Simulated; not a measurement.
Reactions of C2H4F2OSi, SMILES `C=C(F)[SiH](O)F`.

Gas-phase electronic energies from the program, PBE0-D4/def2-TZVP geometries. CCSD(T)/CBS adds triple-zeta CCSD(T) − MP2 to the extrapolated MP2 energy (def2 sets, frozen cores). This one scheme is used for every species. Elements past krypton have def2 core potentials. For Ge, Sn outer-core shells are correlated without core-valence functions, which leaves a few kJ/mol of doubt a bond. Scalar relativity is left out up to krypton. Each species was taken in one conformer, which may not be the lowest.

Question: Order these by ΔE at CCSD(T)/CBS, lowest first. (Estimate.)
A. `C=C(F)[SiH](O)F` + `C=COBC` → `CBO[SiH](O)F` + `C=CC(=C)F`
B. `C=C(F)[SiH](O)F` + `F[SiH3]` → `O[SiH](F)F` + `C=C(F)[SiH3]`
C. `C=C(F)[SiH](O)F` + `CCl` → `O[SiH2]F` + `C=C(F)CCl`
D. `C=C(F)[SiH](O)F` + `[OH][GeH3]` → `O[SiH](F)[O][GeH3]` + `C=CF`
E. `C=C(F)[SiH](O)F` + `[NH2][SnH3]` → `C=C(F)[NH][SnH3]` + `O[SiH2]F`
F. `C=C(F)[SiH](O)F` + `CN[SiH2]O` → `CN([SiH2]O)[SiH](O)F` + `C=CF`
G. `C=C(F)[SiH](O)F` + `[CH3][SnH2][AlH2]` → `O[SiH](F)[AlH2]` + `C=[C](F)[SnH2][CH3]`
H. `C=C(F)[SiH](O)F` + `C=C(F)CS` → `O[SiH](F)CS` + `C=C(F)C(=C)F`

Answer: A (-193.8 kJ/mol), D (-145.2 kJ/mol), F (-83.9 kJ/mol), B (-31.7 kJ/mol), H (-21.8 kJ/mol), E (+11.5 kJ/mol), C (+22.6 kJ/mol), G (+73.0 kJ/mol).

Largest T1 diagnostic: 0.013, for `C=COBC`.

Wall-clock times of runs on species here (5 to 15 atoms): PBE0-D4/def2-TZVP relaxation (23 runs), 2.2 s to 2.5 min each on 2 to 4 threads, plus one NVIDIA H100 GPU for one of the runs; PBE0-D4/def2-TZVP vibrational analysis (17 runs), 7.5 s to 6.2 min each on 2 to 4 threads. They ran on various AMD EPYC, Arm Neoverse and Intel Xeon processors (where recorded). Some hosts and some GPUs were shared, so the times are rough. The program was a development build.
